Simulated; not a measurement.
Results of a calculation; reference values are marked as such.
Kinetic energies: the exact non-interacting value of the Kohn-Sham orbitals and orbital-free approximations, in hartree. Species: Cd+ [Kr] 4d10 5s1; Pd [Kr] 4d10. Level of theory: non-relativistic Kohn-Sham, exchange-only B88, spin-polarised, spherical densities, point nucleus (a radial shooting solver on a logarithmic mesh with Libxc functionals). Every spin shell is full or empty, so the densities are truly spherical. Functionals are evaluated on that one density, not self-consistently.

| functional | Cd+ | Pd |
|---|---|---|
| exact | 5464.91 | 4938.02 |
| Thomas-Fermi | 5172.4 | 4670.0 |
| von Weizsacker | 2301.4 | 2108.7 |
| LC94 | 5469.0 | 4941.4 |
| APBEK | 5472.1 | 4944.3 |
| revAPBEK | 5482.0 | 4953.5 |
| Thakkar | 5434.8 | 4911.2 |
| Pearson | 5414.4 | 4891.4 |
| LKT | 6530.1 | 5915.8 |
| PG1 | 6302.4 | 5707.2 |

Cost: two timed runs behind this needed 0.31 s of wall time each, on one thread (processor not recorded).
